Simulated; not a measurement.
A search over several starts for the lowest SCF solution of GeH3(NHEt) (C2H9GeN) at the given spin, in a small basis.

```yaml
crystal:
  periodic: [false, false, false]
  atoms:
    - {symbol: Ge, position_ang: [0.266145, 1.797079, 1.190918]}
    - {symbol: H, position_ang: [0.373148, 1.804747, 2.721782]}
    - {symbol: H, position_ang: [1.575687, 2.263190, 0.536757]}
    - {symbol: H, position_ang: [-0.870072, 2.754675, 0.749612]}
    - {symbol: N, position_ang: [0.009668, 0.046184, 0.688889]}
    - {symbol: C, position_ang: [-0.167381, -0.280247, -0.719196]}
    - {symbol: C, position_ang: [-0.022122, -1.776148, -0.961011]}
    - {symbol: H, position_ang: [-0.666715, -0.444211, 1.273740]}
    - {symbol: H, position_ang: [-1.142331, 0.064012, -1.132995]}
    - {symbol: H, position_ang: [0.608568, 0.259036, -1.293730]}
    - {symbol: H, position_ang: [0.958587, -2.130229, -0.607067]}
    - {symbol: H, position_ang: [-0.123194, -2.019046, -2.030626]}
    - {symbol: H, position_ang: [-0.799987, -2.339062, -0.417073]}
basis:
  gaussian: {orbitals: def2-SVP, initial_orbitals: start.molden}
hamiltonian: {xc: pbe0, dispersion: d4}
output: {orbitals: {seedname: orbitals}}
```

The file start.molden holds the orbitals of an earlier run on this structure, at another level or in another basis.

```sh
$ dft run in.yaml --threads 4 --pin off --events-out ev --progress --plain --max-ram 3916MiB
```

Output, abridged:

```
Functional definition: PBE0
  name "PBE0"
  cite "Adamo & Barone, J. Chem. Phys. 110, 6158 (1999) doi:10.1063/1.478522"
  cite "Perdew, Burke & Ernzerhof, Phys. Rev. Lett. 77, 3865 (1996) doi:10.1103/PhysRevLett.77.3865"
  parent pbe
  parameter a = 0.25
  parameter kappa = 0.804
  parameter beta = 0.06672455060314922
  exchange = (1 - a)*pbe_x(kappa = kappa, mu = beta*pi^2/3) + a*exact_x
  correlation = pbe_c(beta = beta)
1400 factors; their error is unknown
mean field evaluation 1: about -60207.3874 eV, gradient 4.2e0 eV
mean field evaluation 2: about -60207.4242 eV, gradient 3.6e-2 eV
mean field evaluation 4: about -60207.5490 eV, gradient 1.1e-4 eV
mean field evaluation 8: about -60200.4842 eV, gradient 5.6e1 eV
mean field evaluation 16: about -60207.5488 eV, gradient 2.6e-1 eV
mean field -60207.54895925 eV, -2212.5866141100 hartree, gradient 1.2e-5 eV, S^2 0.000000; 1 other end points of the search recorded, 0 dependent functions left out
reference -60207.54898934 eV, -2212.5866152156 hartree; 30, 30 occupied and 89, 89 virtual orbitals, 1400 factors
Total energy: -60207.74328458 eV, -2212.5937554343 hartree
```

It took 1.1 s on 4 threads of Intel Xeon 6975P-C on a shared host.
